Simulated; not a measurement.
`O=C([SiH3])O[SiH3]` and `O=[C]([SiH3])[SnH3]` differ in one atom or group.

PBE0-D4/def2-TZVP geometries, multiplicity 1.

Elements past krypton have def2 core potentials.

```
                                        property  `O=C([SiH3])O[SiH3]`
         HOMO–LUMO gap (ωB97M-V/def2-TZVPP) / eV                 11.58
           LUMO energy (ωB97M-V/def2-TZVPP) / eV                  1.16
size of the dipole moment (B3LYP/def2-TZVPP) / D                  1.44
            HOMO–LUMO gap (PBE0/def2-TZVPP) / eV                  7.06
             HOMO–LUMO gap (PBE/def2-TZVPP) / eV                  4.51
               HOMO energy (PBE/def2-TZVPP) / eV                 -6.60
```

Problem. What does the change do to each property? (Estimate.)

Solution. The calculation gave: 
```
                                        property  `O=[C]([SiH3])[SnH3]`  shift
         HOMO–LUMO gap (ωB97M-V/def2-TZVPP) / eV                   8.74  -2.84
           LUMO energy (ωB97M-V/def2-TZVPP) / eV                   0.36  -0.80
size of the dipole moment (B3LYP/def2-TZVPP) / D                   1.73   0.29
            HOMO–LUMO gap (PBE0/def2-TZVPP) / eV                   4.41  -2.65
             HOMO–LUMO gap (PBE/def2-TZVPP) / eV                   2.15  -2.36
               HOMO energy (PBE/def2-TZVPP) / eV                  -5.17   1.43
```

With PBE0 the HOMO rises by 1.77 eV and the LUMO falls by 0.88 eV, so the gap narrows by about 2.65 eV. PBE moves the HOMO by 1.43 eV and ωB97M-V by 2.04 eV. Dipoles are sizes alone; their direction can turn.

B3LYP here is the variant with VWN-RPA as its local correlation; programs differ in this.

Positive LUMOs are unbound, so they and the gaps depend on the basis.

Wall times of runs on species here (10 to 11 atoms): PBE0-D4/def2-TZVPP single point (2 runs), 1.9 to 3.4 s each; wB97M-V/def2-TZVPP single point (2 runs), 6.5 to 13 s each; PBE0-D4/def2-TZVP relaxation (2 runs), 18 to 30 s each. They ran on 4 threads of Arm Neoverse V1 or Intel Xeon Platinum 8581C. The hosts were shared, and the program was a development build.
